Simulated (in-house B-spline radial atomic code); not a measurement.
Ionisation energies along the 60-electron series, configuration [Kr] 4d10 4f14, as differences of self-consistent energies. Dirac energy differences include first-order Breit, QED and recoil terms. NIST's values go from ground level to ground level; the uncertainty of those that are theory runs from under 0.1 % in few-electron ions to several per cent in heavy many-electron ones. Computed with an all-electron radial atomic-structure program (B-spline basis): Dirac-Hartree-Fock, average of the configuration, finite nuclei.

```csv
ion,configuration after,ionisation energy (eV),IE/(q+1)² (eV),Breit and QED recoil part (eV),tabulated value (eV),tabulated kind,computed minus tabulated (eV)
Po24+,[Kr] 4d10 4f13,785.2,1.2564,-0.041705,740,tabulated theory,45.2
At25+,[Kr] 4d10 4f13,842.8,1.2468,-0.060865,790,tabulated theory,52.8
Rn26+,[Kr] 4d10 4f13,?,?,?,?,tabulated theory,?
Fr27+,[Kr] 4d10 4f13,963.4,1.2288,-0.10514,910,tabulated theory,53.4
Ra28+,[Kr] 4d10 4f13,?,?,?,?,tabulated theory,?
Ac29+,[Kr] 4d10 4f13,1090.9,1.2122,-0.15759,1030,tabulated theory,60.9
```

Fill in the row of Rn26+.

ionisation energy (eV): 902.2; IE/(q+1)² (eV): 1.2376; Breit and QED recoil part (eV): -0.082005; tabulated value (eV): 850; computed minus tabulated (eV): 52.2.

Fill in the row of Ra28+.

ionisation energy (eV): 1026.3; IE/(q+1)² (eV): 1.2203; Breit and QED recoil part (eV): -0.13032; tabulated value (eV): 970; computed minus tabulated (eV): 56.3.

Where a p, d or f electron is removed, the computed value is a mean over both j, so part of the spin-orbit splitting enters the gap to the tabulated one, beside averaging over terms, missing correlation and the tabulated value's own uncertainty.

Time and hardware: 12 timed runs behind this took 0.71 to 1.5 s of wall time each (median 0.95 s), on one thread (processor not recorded).
